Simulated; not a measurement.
# A relaxation, step by step

C2H7BClN, closed shell, PBE0-D4/def2-TZVP. Settings:

```yaml
hamiltonian: {xc: pbe0, dispersion: d4}
relax: {f_tol: 0.005, max_steps: 200}
```

Start, a step off a saddle point along its unstable mode:

B1  (0.440, -0.035, -1.196)
Cl2  (2.581, 0.492, -1.019)
N3  (-0.329, -0.298, -0.081)
C4  (-0.760, -1.214, 0.936)
C5  (-0.074, 1.124, 0.033)
H6  (0.886, 1.248, -0.643)
H7  (0.299, -0.098, -2.376)
H8  (-0.076, -1.221, 1.791)
H9  (-1.763, -0.970, 1.303)
H10  (-0.797, -2.224, 0.520)
H11  (0.518, 1.417, 0.904)
H12  (-0.926, 1.779, -0.173)
(Å)

```csv
step,energy less the last (meV),largest force component (eV/Å)
1,3087.2,1.064
2,2724.6,1.916
3,2294.5,1.812
4,1894.9,1.012
5,1637.2,0.951
6,1418.4,0.696
7,1237.1,0.892
8,1080.3,0.701
9,897.0,0.479
10,714.6,0.424
11,533.0,0.456
12,366.7,0.434
13,230.2,0.463
14,110.4,0.239
15,46.5,0.221
16,15.4,0.402
17 (rejected trial),28.7,0.642
18,4.2,0.131
19,3.2,0.284
20,3.1,0.154
21,0.1,0.006
22,0.0,0.016
23,0.0,0.001
```

Step 20, positions (Å) and forces (eV/Å):

```csv
atom,x,y,z,Fx,Fy,Fz
B1,0.912,-0.304,-1.210,-0.152,0.129,-0.142
Cl2,1.503,-1.933,-1.537,0.094,-0.137,-0.010
N3,0.091,-0.022,-0.133,-0.014,0.030,0.154
C4,-0.346,-0.974,0.861,0.004,-0.035,-0.010
C5,-0.395,1.319,0.106,0.000,-0.018,-0.017
H6,-0.026,1.991,-0.666,0.000,0.017,-0.007
H7,1.201,0.561,-1.978,0.069,-0.006,0.015
H8,0.037,-0.701,1.851,-0.021,-0.009,-0.021
H9,-1.441,-0.992,0.917,0.039,-0.008,-0.001
H10,0.011,-1.971,0.608,-0.024,0.031,0.029
H11,-0.059,1.686,1.082,0.004,-0.001,0.007
H12,-1.490,1.339,0.098,0.001,0.006,0.003
```

Last step (23):

```csv
atom,x (Å),y (Å),z (Å)
B1,0.8956,-0.3042,-1.2225
Cl2,1.5005,-1.9386,-1.5418
N3,0.0924,-0.0204,-0.1305
C4,-0.3473,-0.9750,0.8603
C5,-0.3896,1.3213,0.1114
H6,-0.0263,1.9936,-0.6642
H7,1.2038,0.5580,-1.9855
H8,0.0029,-0.6827,1.8563
H9,-1.4415,-1.0204,0.8894
H10,0.0392,-1.9649,0.6287
H11,-0.0447,1.6878,1.0848
H12,-1.4851,1.3455,0.1135
```

Hardware: 8 CPU threads of an Arm Neoverse V2, shared host. Wall time about 34 s.
